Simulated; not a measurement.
All-electron atom: At3+ in [Hg] 6p2. Calculated with a radial shooting solver on a logarithmic mesh with Libxc functionals: scalar-relativistic Kohn-Sham, OLYP, spin-polarised, spherical densities, finite nucleus; open shells are filled with parallel spins first (spin-orbit coupling, left out, can overturn this in heavy ions); Fermi nuclear charge, rms radius 5.5391 fm.

Radial electron density D(r) = 4 pi r^2 rho(r):

r (bohr)  D(r) (e/bohr)   spin D(r)
0.001079          16.39  -0.0000825
0.001451          24.49   -0.000116
0.001966          36.11   -0.000153
0.002644          51.13   -0.000171
0.003583          70.06   -0.000112
0.004817          90.16    0.000161
0.006477          108.2    0.000951
0.008778          119.0     0.00293
0.0118            118.2     0.00698
0.01599           109.3      0.0145
0.0215            107.1      0.0247
0.02914           126.0      0.0330
0.03918           155.2      0.0283
0.05268           160.3     0.00630
0.0714            134.9    -0.00575
0.09599           133.0      0.0302
0.1301            154.1      0.0560
0.1749            123.4     0.00399
0.237             89.26      0.0437
0.3187            105.4       0.105
0.4285            82.42    -0.00457
0.5807            40.09       0.177
0.7807            29.42       0.231
1.058             19.99     -0.0753
1.423             9.334       0.509
1.928             4.058        1.31
2.592             1.506       0.895
3.485            0.2945       0.223
4.723           0.02201      0.0196
6.35          0.0004554    0.000438

D(r) has 4 maxima, at r = 0.00998, 0.0471, 0.131, 0.332 bohr, and minima at 0.0195, 0.0838, 0.237 bohr, inside which lie 1.86, 10.93, 30.13 electrons.

Cost: the calculation behind this took 0.31 s of wall time on one thread (processor not recorded).
